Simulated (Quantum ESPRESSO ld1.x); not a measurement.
The run below uses ld1.x (Quantum ESPRESSO 7.5).

```
 &input
    atom='Pa',
    iswitch=1,
    rel=1,
    lsd=1,
    dft='SLA-VWN',
    config='[Ne] 3s1',
    verbosity='high',
    prefix='ld1',
    max_out_wfc=37,
    file_charge='ld1.rho',
 /
```

It prints (banner and zero overlaps left out):

```
     Program LD1 v.7.5 starts

     --------------------------- All-electron run ----------------------------

     scalar relativistic calculation

     atomic number is 91.00
     dft =SLA-VWN   lsd =1 sic =0 latt =0  beta=0.20 tr2=1.0E-14
     Exchange-correlation= SLA-VWN
                           (   1   2   0   0   0   0   0)
     mesh =2141 r(mesh) = 100.39782 a.u. xmin = -8.00 dx = 0.00800
     1 Ry =  13.60569312 eV, c = 137.03599908

     n l     nl                  e(Ry)          e(Ha)          e(eV)
     1 0     1S 1( 1.00)   -8896.759433696   -4448.379716848-121046.5786440
     2 0     2S 1( 1.00)   -2107.870325545   -1053.935162773 -28679.0367924
     2 1     2P 1( 3.00)   -1853.705283026    -926.852641513 -25220.9452213
     3 0     3S 1( 1.00)    -868.225689535    -434.112844767 -11812.8122933
     1 0     1S 2( 1.00)   -8896.219376575   -4448.109688288-121039.2307925
     2 0     2S 2( 1.00)   -2107.360626844   -1053.680313422 -28672.1019883
     2 1     2P 2( 3.00)   -1853.228032846    -926.614016423 -25214.4519018
     3 0     3S 2( 0.00)    -865.278884381    -432.639442190 -11772.7189667

     final scf error:  1.3E-15 reached in  12 iterations

     Etot =  -36154.732433 Ry,  -18077.366217 Ha, -491910.194429 eV
     Total magnetization:    1.00 Bohr mag.

     Ekin =   44773.748179 Ry,   22386.874090 Ha,  609177.877692 eV
     Encl =  -82855.785557 Ry,  -41427.892778 Ha,-1127310.391748 eV
     Eh   =    2271.295943 Ry,    1135.647971 Ha,   30902.555590 eV
     Exc  =    -343.990999 Ry,    -171.995499 Ha,   -4680.235964 eV
```

Run on one thread of a shared host, so times are rough (Intel(R) Xeon(R) Processor @ 2.60GHz): 0.54 s of CPU time, 0.57 s wall, 12 iterations on 2141 mesh points.
